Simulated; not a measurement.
The numbers below are computed, except where a source is named.
Polarisability of neutral argon, [Ar], at imaginary frequency. Level of theory: non-relativistic Kohn-Sham, LDA (Slater exchange, VWN5 correlation), spin-polarised, spherical densities, point nucleus (a radial shooting solver on a logarithmic mesh with Libxc functionals). Response by self-consistent Sternheimer equations with the Hartree and adiabatic LDA kernel.

w (hartree)  alpha1(iw) (bohr^3)  alpha2(iw) (bohr^5)
0.00266                    11.99                61.51
0.0143                     11.99                61.48
0.0360                     11.95                61.31
0.0697                     11.82                60.76
0.118                      11.52                59.43
0.186                      10.91                56.70
0.280                      9.845                51.90
0.413                      8.287                44.65
0.605                      6.350                35.35
0.892                      4.324                25.16
1.35                       2.554                15.64
2.12                       1.282                8.152
3.59                      0.5354                3.363
6.94                      0.1782               0.9921
17.5                     0.03888               0.1646

Static values: alpha1 = 12.00 bohr^3 (1.777 angstrom^3; uncoupled 17.96), alpha2 = 61.51 bohr^5, alpha3 = 691.2 bohr^7. C6 = 70.44, C8 = 1904, triple-dipole C9 = 611.4 atomic units. One-pole (London) frequency 4 C6 / (3 alpha1^2) = 0.653 hartree, against 0.382 for minus the highest occupied eigenvalue. The dipole shielding factor is 1.000, as the force sum rule N/Z = 1.000 demands. Recommended static value: 11.083 bohr^3 (Schwerdtfeger and Nagle, 2023 table).

Timing: the calculation behind this took 3.3 s on one thread (processor not recorded).
